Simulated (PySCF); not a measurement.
NICS in rings of unrelated molecules.

NICS = −σ at a ghost point: NICS(0) at the centroid of the ring atoms, NICS(1) 1 Å to either side along the normal of their mean plane, zz for the tensor component along that normal. Level: GIAO PBE0/pcSseg-1 (PySCF, non-relativistic, gas phase) on the GFN2-xTB geometries, one conformer each. Atom numbers follow the mapped SMILES.

Problem. Order these rings by mean NICS(1)zz, lowest (most negative) first (ppm).
A. ring C3–C4–C8 in `[CH3:1][CH2:2][C:3]1=[C:4]([CH:5]([F:6])[F:7])[CH2:8]1`
B. ring C3–C4–P5–C6–S9 in `[CH3:1][CH2:2][c:3]1[cH:4][p:5][c:6]([C:7]#[N:8])[s:9]1`
C. ring C3–P4–C5–P6–C7–P9 in `[CH2:1]=[CH:2][c:3]1[p:4][cH:5][p:6][c:7]([SiH3:8])[p:9]1`
D. ring C3–C4–P5–C6–S8 in `[CH:1]#[C:2][c:3]1[cH:4][p:5][c:6]([CH3:7])[s:8]1`
E. ring C2–C3–C4–C5 in `[F:1][C@@H:2]1[CH:3]=[CH:4][C@:5]12[CH2:6][CH2:7][O:8]2`
F. ring Si4–C5–C6–C7–Si8 in `[O:1]=[CH:2][NH:3][Si@@H:4]1[CH:5]=[CH:6][CH2:7][SiH2:8]1`
G. ring C3–C4–C5–C6–N7 in `[CH:1]#[C:2][C@@H:3]1[CH2:4][CH2:5][CH2:6][NH:7]1`

Solution. B (-23.1), D (-21.8), C (-19.8), A (-14.3), G (-7.2), F (-1.2), E (0.0).

```json
{"SMILES": "CCc1cpc(C#N)s1", "ring": "5-membered ring with P and S; formal bonds all aromatic", "NICS(0)": "-11.1", "NICS(1)": "-10.9", "NICS(1)zz": "-23.1", "HOMA": "0.74", "rms pucker (Å)": "0.00", "ring atoms with four or more neighbours": "0"}
{"SMILES": "C#Cc1cpc(C)s1", "ring": "5-membered ring with P and S; formal bonds all aromatic", "NICS(0)": "-10.5", "NICS(1)": "-10.4", "NICS(1)zz": "-21.8", "HOMA": "0.75", "rms pucker (Å)": "0.00", "ring atoms with four or more neighbours": "0"}
{"SMILES": "C=Cc1pcpc([SiH3])p1", "ring": "6-membered ring with 3 P; formal bonds all aromatic", "NICS(0)": "-4.6", "NICS(1)": "-8.5", "NICS(1)zz": "-19.8", "HOMA": "0.78", "rms pucker (Å)": "0.00", "ring atoms with four or more neighbours": "0"}
{"SMILES": "CCC1=C(C(F)F)C1", "ring": "3-membered carbocycle; formal bonds 1 double, 2 single", "NICS(0)": "-30.8", "NICS(1)": "-7.3", "NICS(1)zz": "-14.3", "HOMA": "–", "rms pucker (Å)": "0.00", "ring atoms with four or more neighbours": "1"}
{"SMILES": "C#C[C@@H]1CCCN1", "ring": "5-membered ring with N; formal bonds all single", "NICS(0)": "-8.1", "NICS(1)": "-4.1", "NICS(1)zz": "-7.2", "HOMA": "–", "rms pucker (Å)": "0.18", "ring atoms with four or more neighbours": "4"}
{"SMILES": "O=CN[Si@@H]1C=CC[SiH2]1", "ring": "5-membered ring with 2 Si; formal bonds 1 double, 4 single", "NICS(0)": "-1.5", "NICS(1)": "-3.0", "NICS(1)zz": "-1.2", "HOMA": "–", "rms pucker (Å)": "0.07", "ring atoms with four or more neighbours": "3"}
{"SMILES": "F[C@@H]1C=C[C@]12CCO2", "ring": "4-membered carbocycle; formal bonds 1 double, 3 single", "NICS(0)": "-0.7", "NICS(1)": "-4.4", "NICS(1)zz": "0.0", "HOMA": "–", "rms pucker (Å)": "0.03", "ring atoms with four or more neighbours": "2"}
```

NICS(0) gives another order. The isotropic NICS(1) gives another order. HOMA uses Krygowski's 1993 parameters; it is left out where a ring has a four-coordinate atom, a triple bond, no multiple bond or a kind of bond without parameters. NICS(1) and NICS(1)zz are means over the two faces.

Cost: 7 timed runs behind this (PBE0/pcSseg-1 NMR shielding; inputs of 13 to 17 atoms) needed 19 to 52 s of wall time each (median 36 s), on one thread of Arm Neoverse N1 or Arm Neoverse V1 (where recorded). Some machines were shared with other jobs, which can slow a run.
